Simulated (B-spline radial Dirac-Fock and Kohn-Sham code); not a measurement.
# Ionisation of each subshell: Cf¹⁹⁺

System: californium as Cf¹⁹⁺, configuration 1s2 2s2 2p6 3s2 3p6 3d10 4s2 4p6 4d10 4f14 5s2 5p6 5d10 6s1; nuclear rms radius 5.8435 fm (A = 251).

The computed values come from a radial atomic solver: ΔSCF Dirac-Fock with Breit, self-energy and vacuum polarisation, finite nucleus, configuration average. Correlation and solid-state effects are left out. Energies are counted from the vacuum level. Subshells whose hole state is unreliable or did not converge are left out.

All terms are in eV, carry their sign (relaxation lowers the binding energy) and add up to the binding energy; ⟨r⟩ is the mean radius of the orbital in the initial state.

```csv
subshell,−ε (Koopmans),relaxation,Breit,QED,binding energy,⟨r⟩ (bohr)
K,136384.8,-101.80,-600.01,-321.67,135361.3,0.012
L1,26636.3,-57.19,-77.18,-55.52,26446.4,0.051
L2,25731.8,-63.46,-127.87,-6.16,25534.3,0.041
L3,20460.9,-55.96,-64.68,-7.65,20332.6,0.052
M1,7254.4,-29.00,-15.77,-13.02,7196.6,0.133
M2,6841.3,-30.67,-26.43,-1.84,6782.4,0.125
M3,5595.1,-26.65,-12.53,-2.11,5553.8,0.145
M4,4955.1,-30.55,-11.42,0.86,4914.0,0.124
M5,4713.8,-29.26,-7.60,0.28,4677.2,0.130
N1,2259.5,-10.38,-3.85,-3.55,2241.8,0.288
N2,2068.3,-10.42,-6.53,-0.42,2051.0,0.285
N3,1727.8,-8.52,-2.68,-0.51,1716.1,0.322
N4,1426.4,-8.92,-2.11,0.27,1415.6,0.316
N5,1364.8,-8.38,-1.17,0.12,1355.3,0.327
N6,967.0,-9.45,-0.25,0.26,957.5,0.311
N7,950.3,-9.15,0.18,0.20,941.5,0.316
O2,746.0,-1.92,-1.66,-0.09,742.4,0.600
O3,654.9,-1.43,-0.64,-0.12,652.7,0.666
O4,527.7,-1.29,-0.41,0.08,526.0,0.709
O5,512.8,-1.15,-0.20,0.04,511.5,0.730
P1,391.3,-0.28,-0.35,-0.33,390.4,1.075
```

For the deepest level, K (1s), the Breit terms make up -0.443 % of the binding energy, QED -0.238 % and orbital relaxation -0.075 %.

Spin-orbit splittings: 2p 5201.6 eV, 3p 1228.6 eV, 3d 236.8 eV, 4p 334.9 eV, 4d 60.24 eV, 4f 16.04 eV, 5p 89.68 eV, 5d 14.52 eV.

Going to the tabulated ground configuration of the next ion removes an electron from P1 (6s), computed at 390.4 eV. NIST lists 390 ± 4 eV as the ionisation energy of this species (theoretical), -0.35 eV from the computed value, within the stated uncertainty.
